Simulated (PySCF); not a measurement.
Ti(CH3)3: Ti(III) (d1), charge 0. The structure is a PBE0-D3(BJ)/def2-TZVP geometry optimised for multiplicity 2; coordination trigonal pyramidal, point group C3v, metal–donor distances 2.08 Å.

```
13

Ti    0.000    0.000    0.000
C     2.051    0.000   -0.370
H     2.366    0.889   -0.925
H     2.580    0.000    0.595
H     2.366   -0.889   -0.925
C    -1.025    1.776   -0.370
H    -1.290    2.234    0.595
H    -0.413    2.494   -0.925
H    -1.953    1.605   -0.925
C    -1.025   -1.776   -0.370
H    -1.290   -2.234    0.595
H    -1.953   -1.605   -0.925
H    -0.413   -2.494   -0.925
```

Method (PySCF 2.14, density fitting): CASSCF(1,5) with orbitals averaged over all microstates of the shell, strongly contracted NEVPT2 on the averaged canonical orbitals; basis x2c-TZVPall on the metal, x2c-SVPall elsewhere; spin-free X2C; gas phase; spin-orbit coupling by state interaction with the mean-field operator over all roots.

Problem. What is the ground state?

Solution. 2A1 (S = 1/2, orbital degeneracy 1), orbital occupations from the lowest 1.0 0.0 0.0 0.0 0.0, by NEVPT2.

Problem. List the excited states of the same spin.

Solution. By NEVPT2: 2E at 4346 cm⁻¹; 2E at 17774 cm⁻¹ (563 nm). The strongest, at 17774 cm⁻¹, has f = 1.8e-03.

Problem. What ligand-field parameters describe the result?

Solution. At NEVPT2 level: orbital energies 0, 4346, 4346, 17774, 17774 cm⁻¹; ζ = 108 cm⁻¹ (free ion 152).

Problem. What are the magnetic parameters?

Solution. The ground doublet has g = 1.857, 1.857, 2.000. μeff is 1.78 μB at 300 K and 1.66 μB at 10 K; the spin-only value is 1.73 μB.

NEVPT2 lifts 2E from 3279 to 4346 cm⁻¹; on the d shell alone such lifts tend to overshoot. An active orbital has only 0.73 squared overlap with the free ion's shell, so the metal shell alone is a small active space here. NEVPT2 on the d shell alone tends to put d–d bands too high for such charged or covalently bound ions.

The job took 7.7 s on one thread of Arm Neoverse V1 (shared host), with 135 basis functions and a peak of 0.61 GiB, launched as `OMP_NUM_THREADS=1 python lf_run.py task.json out`.
